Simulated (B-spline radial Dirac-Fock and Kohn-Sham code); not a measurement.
**Dipole and non-dipole photoemission parameters of Fl 4f7/2**

System: atomic flerovium in the configuration [Rn] 5f14 6d10 7s2 7p2 (predicted ground configuration); threshold 1092.4 eV (orbital energy of the model). Model: Dirac-Hartree-Slater photoionisation with a Latter tail; cross sections with all multipoles, angular parameters from the dipole term and its interference with E2. Program: an atomic code on a B-spline grid.

Input of the calculation (task.json; shells as n, l, electrons):

```json
{"items": [{
  "Z": 114,
  "q": 0,
  "cfg": [[1, 0, 2], [2, 0, 2], [2, 1, 6], [3, 0, 2], [3, 1, 6], [3, 2, 10], [4, 0, 2], [4, 1, 6], [4, 2, 10], [4, 3, 14], [5, 0, 2], [5, 1, 6], [5, 2, 10], [5, 3, 14], [6, 0, 2], [6, 1, 6], [6, 2, 10], [7, 0, 2], [7, 1, 2]],
  "A": 290,
  "rrms": 6.1036,
  "do": "xps",
  "hv": [57.1, 60, 77.9, 86.1, 108.0, 117.0, 188.0, 207.0, 285.0, 347.0, 400, 460.0, 471.0, 567.0, 600, 687.0, 773.0, 1000, 1253.6, 1260.0, 2240.0, 2620.0, 2984.4, 3610.0, 4040.0, 4680.0, 6000, 7000.0, 9251.7, 12100.0]
}]}
```

Command: `python xray2_run.py task.json out`

For linearly polarised light dσ/dΩ = σ/(4π) [1 + β P₂(cos θ) + (δ + γ cos²θ) sin θ cos φ], with θ from the polarisation vector and φ the angle between the beam and the projection of the electron momentum on the plane normal to the polarisation.

| hν (eV) | σ (kb) | β | γ | δ |
| --- | --- | --- | --- | --- |
| 1253.6 | 1770 | 0.535 | -0.021 | -0.005 |
| 1260 | 1730 | 0.516 | -0.023 | -0.005 |
| 2240 | 394 | 0.825 | -0.111 | 0.026 |
| 2620 | 255 | 0.927 | -0.048 | 0.049 |
| 2984.4 | 174 | 0.988 | 0.032 | 0.067 |
| 3610 | 97.4 | 1.044 | 0.187 | 0.094 |
| 4040 | 68.3 | 1.063 | 0.296 | 0.111 |
| 4680 | 42.4 | 1.073 | 0.454 | 0.133 |
| 6000 | 18.4 | 1.063 | 0.755 | 0.175 |
| 7000 | 10.7 | 1.041 | 0.955 | 0.206 |
| 9251.7 | ? | ? | ? | ? |
| 12100 | 1.41 | 0.907 | 1.684 | 0.356 |

Q: Give the values at Ga Kα (9251.7 eV).

A: σ = 3.89 kb, β = 0.980, γ = 1.323, δ = 0.274.
